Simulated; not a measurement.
Reactions of ClGe2H5, SMILES `[Cl][GeH2][GeH3]`.

Program: an electronic-structure code. Geometries: PBE0-D4/def2-TZVP. ΔE: electronic, gas phase. CBS: MP2 limit from def2 TZ/QZ plus the TZ coupled-cluster correction, frozen cores. This one scheme is used for every species, atoms too. DFT in def2-TZVPP. Open shells (•) are unrestricted, without spin–orbit coupling. For Ge outer-core shells are correlated without core-valence functions, so the limit isn't a true one: a few kJ/mol of doubt a bond, and 10 to 20 or more in all where bonds break to atoms. Scalar relativity is left out up to krypton. One conformer a species, not always the lowest. Close contacts that the SMILES don't draw, and that count in the energies: Cl···B 2.08 Å in `BC(C)(F)Cl`.

```json
{"reaction": "`[Cl][GeH2][GeH3]` + `S[SiH2]Cl` → `Cl[SiH2][S][GeH2][Cl]` + GeH₄", "CCSD(T)/CBS(def2) (eV)": "?"}
{"reaction": "`[Cl][GeH2][GeH3]` + `[SiH3]Cl` → `Cl[SiH2][GeH2][Cl]` + GeH₄", "CCSD(T)/CBS(def2) (eV)": "0.20"}
{"reaction": "`[Cl][GeH2][GeH3]` + `CCN` → `CC[NH][GeH3]` + `[Cl][GeH3]`", "CCSD(T)/CBS(def2) (eV)": "0.34"}
{"reaction": "`[Cl][GeH2][GeH3]` + `C[SiH](N)[SiH2]N` → `[CH3][GeH2][GeH3]` + `N[SiH2][SiH](N)Cl`", "CCSD(T)/CBS(def2) (eV)": "-0.36"}
{"reaction": "`[Cl][GeH2][GeH3]` + H• → `[Cl][GeH][GeH3]`• + H₂", "CCSD(T)/CBS(def2) (eV)": "-0.98"}
{"reaction": "`[Cl][GeH2][GeH3]` + `O[SiH]([SiH3])S` → `O[SiH](S)[GeH3]` + `[SiH3][GeH2][Cl]`", "CCSD(T)/CBS(def2) (eV)": "?"}
{"reaction": "`[Cl][GeH2][GeH3]` + `N[SiH](O)F` → `O[SiH](F)[NH][GeH3]` + `[Cl][GeH3]`", "CCSD(T)/CBS(def2) (eV)": "0.26"}
{"reaction": "`[Cl][GeH2][GeH3]` + `BC(C)(F)Cl` → `[Cl][GeH2][GeH2][Cl]` + `BC(C)F`", "CCSD(T)/CBS(def2) (eV)": "?"}
{"reaction": "`[Cl][GeH2][GeH3]` + `[GeH3][SiH2][GeH2][SiH2][GeH3]` → `[GeH3][SiH2][GeH2][SiH2][GeH2][GeH3]` + `[Cl][GeH3]`", "CCSD(T)/CBS(def2) (eV)": "-0.09"}
{"reaction": "`[Cl][GeH2][GeH3]` + `NC=O` → `N[C](=O)[GeH2][Cl]` + GeH₄", "CCSD(T)/CBS(def2) (eV)": "0.42"}
```

(1) Fill in the missing values. (Best estimate.)

Largest T1 diagnostic: 0.016, for `NC=O`.

Answers

(1) The calculation gave: `[Cl][GeH2][GeH3]` + `S[SiH2]Cl` → `Cl[SiH2][S][GeH2][Cl]` + GeH₄: -0.27 eV; `[Cl][GeH2][GeH3]` + `O[SiH]([SiH3])S` → `O[SiH](S)[GeH3]` + `[SiH3][GeH2][Cl]`: +0.01 eV; `[Cl][GeH2][GeH3]` + `BC(C)(F)Cl` → `[Cl][GeH2][GeH2][Cl]` + `BC(C)F`: -0.96 eV.

Wall-clock times of runs on species here (2 to 20 atoms): PBE0-D4/def2-TZVPP single point (26 runs), 0.05 to 15 s each on 2 to 6 threads, plus one NVIDIA H100 GPU for 4 of the runs; PBE0-D4/def2-TZVP relaxation (26 runs), 0.15 to 53 s each on 2 to 6 threads, plus one NVIDIA H100 GPU for 6 of the runs; CCSD(T)/def2-TZVPP single point (26 runs), 0.1 s to 5.5 min each on 2 to 6 threads, plus one NVIDIA H100 GPU for 7 of the runs; PBE0-D4/def2-TZVP vibrational analysis (20 runs), 0.15 s to 3.4 min each on 2 to 4 threads, plus one NVIDIA H100 GPU for 2 of the runs. They ran on various AMD EPYC and Arm Neoverse processors (where recorded). Some hosts and some GPUs were shared with other jobs. The program was a development build.
